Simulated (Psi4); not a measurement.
## Nuclear repulsion and electron count by hand

System: CaCl (SMILES [Cl][Ca]), doublet, geometry from GFN2-xTB (such geometries of metal compounds can be far from the true shape) (the spin is typed, not shown lowest). Level: CAM-B3LYP/6-311G** (Psi4). Sums are taken with unrounded values, so a last digit can differ.

Coordinates (Å):

```
atom        x        y         z
----  -------  -------  --------
Ca1   0.00000  0.00000  -1.08675
Cl2   0.00000  0.00000   1.27853
```

Problem. Work out the nuclear repulsion energy and the numbers of alpha and beta electrons.

Solution. In atomic units each pair adds Z_i Z_j / r_ij, with r in bohr (1 bohr = 0.529177 Å).
| pair | r (Å) | r (bohr) | Z_i Z_j | term (Eh) |
|---|---|---|---|---|
| Ca1-Cl2 | 2.3653 | 4.4697 | 340 | 76.0673 |
The sum is 76.0673 Eh; Psi4 gives 76.0673 Eh. The atomic numbers add up to 37, so at charge +0 there are 37 electrons; multiplicity 2 means 1 unpaired, so 19 alpha and 18 beta.
